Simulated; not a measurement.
Results of a calculation; reference values are marked as such.
Fr67+, configuration [Ar] 3d2 (the NIST ground configuration). Code: a radial shooting solver on a logarithmic mesh with Libxc functionals. Model: scalar-relativistic Kohn-Sham, LDA (Slater exchange, Perdew-Wang correlation), spin-polarised, spherical densities, finite nucleus; open shells are filled with parallel spins first (spin-orbit coupling, left out, can overturn this in heavy ions); Fermi nuclear charge, rms radius 5.6951 fm.

Unscreened Slater integrals over Kohn-Sham orbitals (cm^-1). They are taken over the spin-up orbitals.

integral     value
F0(3d,3d)  1455800
F2(3d,3d)   754510
F4(3d,3d)   488610
F0(3d,3p)  1350300
F2(3d,3p)   646760
G1(3d,3p)   682670
G3(3d,3p)   459710
F0(3d,3s)  1352700
G2(3d,3s)   547000
F0(3d,2p)  1837800
F2(3d,2p)   563690
G1(3d,2p)   535130
G3(3d,2p)   308330
F0(3p,3p)  1290900
F2(3p,3p)   642740
F0(3p,3s)  1290200
G1(3p,3s)   839020
F0(3p,2p)  1712100
F2(3p,2p)   440620
G0(3p,2p)   178200
G2(3p,2p)   196890
F0(3s,3s)  1292600
F0(3s,2p)  1688800
G1(3s,2p)   178140
F0(2p,2p)  3526400
F2(2p,2p)  1659800

Derived for the open shells (J is the average intra-shell exchange parameter used in DFT+U). 3d: Racah B = F2/49 - 5 F4/441 = 9858 cm^-1, C = 35 F4/441 = 38780 cm^-1, C/B = 3.93, F4/F2 = 0.648, J = (F2 + F4)/14 = 88790 cm^-1.

Time and hardware: the run behind this took 0.19 s on one thread (processor not recorded).
